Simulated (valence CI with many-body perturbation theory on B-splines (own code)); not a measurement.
## Sensitivity of CI+MBPT for Pa XXVIII

Calculated by configuration interaction combined with many-body perturbation theory (CI+MBPT): four valence electrons over a frozen Dirac-Fock core [Kr] 4d10 4f14, a basis of 6 s, 6 p, 5 d, 3 f, 1 g functions for each j, with the one-electron correlation potential Σ1 (screened to all orders), the two-electron term Σ2, the three-electron term Σ3, Breit, model QED; selected single and double excitations, second order for the rest, scaled by the run's own slope (own B-spline code, finite nucleus).

The last digits are not significant, and no measured levels were compared; by estimate large intervals hold to a few tenths of a per cent, small ones and those within an open d or f shell to about a per cent. The list stops below the first excitations out of the core.

The reference run has the lowest level (5s^2 5p1/2^2) J=0 and an ionisation energy of 866.577 eV. Its largest variational space holds 5685 state functions.

Levels are named by their leading jj configuration (3d3/2^4 stands for four electrons in 3d with j = 3/2), which in mixed levels can hold well under half, so a name can repeat and another be missing.

Changed runs:
A. scale of Σ2 1 → 1.2
B. size limit of the variational space 10000 → 3000; second order for the rest on → off
C. three-electron term on → off
D. box radius (bohr) 5.3331 → 1.04 (bad on purpose)

Excitation energies of the reference run in cm⁻¹, and shifts in cm⁻¹:

```tsv
Level	Reference	A	B	C
(5s^2 5p1/2 5p3/2) J=1	493909	+675	+2.8	-172
(5s^2 5p1/2 5p3/2) J=2	514457	+540	+17	-99
(5s 5p1/2^2 5p3/2) J=2	1008740	+1204	+52	-200
(5s^2 5p3/2^2) J=2	1024570	+1137	+17	-181
(5s^2 5p3/2^2) J=0	1069180	+820	+1.1	-52
(5s 5p1/2^2 5p3/2) J=1	1076210	-233	+24	-71
Ionisation energy (eV)	866.577	+0.160	-0.00022	+0.076
```

Run D: It gave no result. The program said: "need at least one array to concatenate".

Run times: 5 timed runs behind this (1 unconverged or failed) lasted 46 to 79 s of wall time each (median 77 s), on one thread of Arm Neoverse V1. The hosts were shared with other jobs.
